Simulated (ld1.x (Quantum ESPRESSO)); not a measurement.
**Pb (Z = 82): RRKJ pseudisation with LDA (PZ), fully relativistic reference atom.**

ld1.x (Quantum ESPRESSO) 7.5 was run on this input:

```
&input
   title='Pb', zed=82., rel=2, dft='PZ', iswitch=3,
   config='[Xe] 4f14 5d10 6s1.5 6p2.5', rel_dist='average',
   nld=3, rlderiv=3.05, eminld=-3.0, emaxld=5.0, deld=0.02
 /
 &inputp
   pseudotype=2, tm=.false., rho0=0.02, lloc=1,
   nlcc=.false.,
   file_pseudopw='Pb.UPF', file_wfcaegen='ae.wfc', file_wfcncgen='nc.wfc', file_beta='beta', file_chi='chi'
 /
2
6S  1  0   1.50   0.00  1.55  1.55  0.0
6P  2  1   2.50   0.00  2.80  2.80  0.0
 &test
   configts(1)='6s1.5 6p2.5'
 /
```

Command:

```bash
ld1.x < Pb.in > Pb.out
```

Resulting log (shortened: banner, matrices, multipoles, cross overlaps and the repeated all-electron block are left out):

```
[... start of the log left out ...]
     s(5S/5S) =  1.000000  <r> =   0.8533  <r2> =    0.8164  r(max) =   0.7932
     s(5P/5P) =  1.000000  <r> =   0.9115  <r2> =    0.9374  r(max) =   0.8235
     s(5P/5P) =  1.000000  <r> =   1.0043  <r2> =    1.1389  r(max) =   0.9101
     s(4D/4D) =  1.000000  <r> =   0.4248  <r2> =    0.2085  r(max) =   0.3842
     s(4D/4D) =  1.000000  <r> =   0.4359  <r2> =    0.2194  r(max) =   0.3939
     s(4F/4F) =  1.000000  <r> =   0.4509  <r2> =    0.2435  r(max) =   0.3476
     s(4F/4F) =  1.000000  <r> =   0.4572  <r2> =    0.2504  r(max) =   0.3520
     s(5D/5D) =  1.000000  <r> =   1.2761  <r2> =    1.8960  r(max) =   1.0574
     s(5D/5D) =  1.000000  <r> =   1.3254  <r2> =    2.0501  r(max) =   1.0841
     s(6S/6S) =  1.000000  <r> =   2.2894  <r2> =    5.9515  r(max) =   1.9509
     s(6P/6P) =  1.000000  <r> =   2.9438  <r2> =   10.0561  r(max) =   2.3532
     s(6P/6P) =  1.000000  <r> =   3.4179  <r2> =   13.6002  r(max) =   2.7001

     ------------------------ End of All-electron run ------------------------

     --------------------- Generating NC pseudopotential ---------------------

      Generating local pot.: lloc=1, j= 0.50, matching radius rcloc =   2.8000

      Generating local pot.: lloc=1, j= 1.50, matching radius rcloc =   2.8000

     Fully relativistic calculation: |psi|^2

     Wfc 6S LC norm =  0.99989755 SC norm =  0.00010088 missing  0.00000157
     Message from routine compute phi:
     negative determinant

      ld=   0.927178 f2ae  2.078692 faenor  0.151550
           0        1282        1281   98.818096677748585

 %%%%%%%%%%%%%%%%%%%%%%%%%%%%%%%%%%%%%%%%%%%%%%%%%%%%%%%%%%%%%%%%%%%%%%%%%%%%%%
     Error in routine compute_chi (1):
     n is too large
 %%%%%%%%%%%%%%%%%%%%%%%%%%%%%%%%%%%%%%%%%%%%%%%%%%%%%%%%%%%%%%%%%%%%%%%%%%%%%%

     stopping ...
```

The run stopped because the Bessel-function wave could not be built (negative determinant in compute_phi), and the routine for χ then failed on it.

The run took about 0.14 s on one core of a shared server CPU.
